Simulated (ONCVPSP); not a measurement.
# U (Z = 92), ONCV: configuration errors across variants

ONCVPSP 4.0.1 input, shortened (lines: element, Z, core and valence counts, functional; n l f; lmax; l rc ep ncon nbas qcut; lloc lpopt rc5 dvloc0; l nproj debl; icmod fcfact rcfact), PBE, fully relativistic:

```
  U 92.00   13    6        4      upf
    1    0    2.00
    2    0    2.00
    2    1    6.00
    3    0    2.00
    3    1    6.00
    3    2   10.00
    4    0    2.00
    4    1    6.00
    4    2   10.00
    4    3   14.00
    5    0    2.00
    5    1    6.00
    5    2   10.00
    5    3    3.00
    6    0    2.00
    6    1    6.00
    6    2    1.00
    7    0    1.00
    7    1    1.00
    3
    0    2.55    0.00    3    7    4.60
    1    2.75    0.00    3    6    4.10
    2    2.95    0.00    4    8    2.90
    3    2.05    0.00    4    9    6.70
    3    5    2.05    0.00
    0    2    3.20
    1    2    3.10
    2    3    0.50
    3    0    1.40
    0    0.00    0.00
```

Open shells are filled in proportion to 2j + 1.

All-electron excitation energies from the reference (eV): (1) 5f3 6s2 6p6 6d1 7s1 7p0 3.591; (2) 5f3 6s2 6p6 6d1 7s0 7p0 15.639; (3) 5f3 6s2 6p6 6d1 7s1.5 7p0 -0.399.

A true bound ghost makes a file unfit for plane-wave use even where its test errors are small: the radial tests pick states by their node count and pass the ghost by.

The file “base” misses its own reference levels by 0.5 eV. The file “d: rc 2.16” misses its own reference levels by 0.5 eV. The file “d: rc 2.42” misses its own reference levels by 0.5 eV. The file “d: rc 2.76” misses its own reference levels by 0.5 eV. The file “d: rc 3.34” misses its own reference levels by 0.5 eV. The file “d: rc 3.68” misses its own reference levels by 0.5 eV. The file “d: rc 3.92” misses its own reference levels by 0.5 eV. The file “d: rc 4.3” misses its own reference levels by 0.5 eV.

Errors AE − PS in meV (a dash: test not solved or not reliable):

```tsv
change	(1)	(2)	(3)	bound ghosts	GHOST(+) flags above zero
base	-0.1	-1.4	0.0	s, p3/2, p1/2, d3/2	d5/2, d3/2
d: rc 2.16	-0.1	-1.4	0.0	s, p3/2, d5/2, p1/2, d3/2	d5/2, d3/2
d: rc 2.42	-0.1	-1.4	0.0	s, p3/2, d5/2, p1/2	d5/2, d3/2
d: rc 2.76	-0.1	-1.4	0.0	s, p3/2, p1/2, d3/2	d5/2, d3/2
d: rc 3.34	0.0	-2.4	0.0	s, p3/2, p1/2	d5/2, d3/2
d: rc 3.68	0.0	-4.3	0.0	s, p3/2, p1/2	d5/2, d3/2
d: rc 3.92	-0.1	-6.0	0.0	s, p3/2, p1/2	d5/2, d3/2
d: rc 4.3	-0.2	-9.7	-0.1	s, p3/2, p1/2	d5/2
```

Give the same row for: d: rc 3.04.

-0.1, -1.5, 0.0; bound ghosts: s, p3/2, p1/2, d3/2; GHOST(+) flags above zero: d5/2, d3/2.

Timing: 9 timed runs behind this took 8.9 to 10 s of wall time each (median 9.2 s), on one thread (processor not recorded).
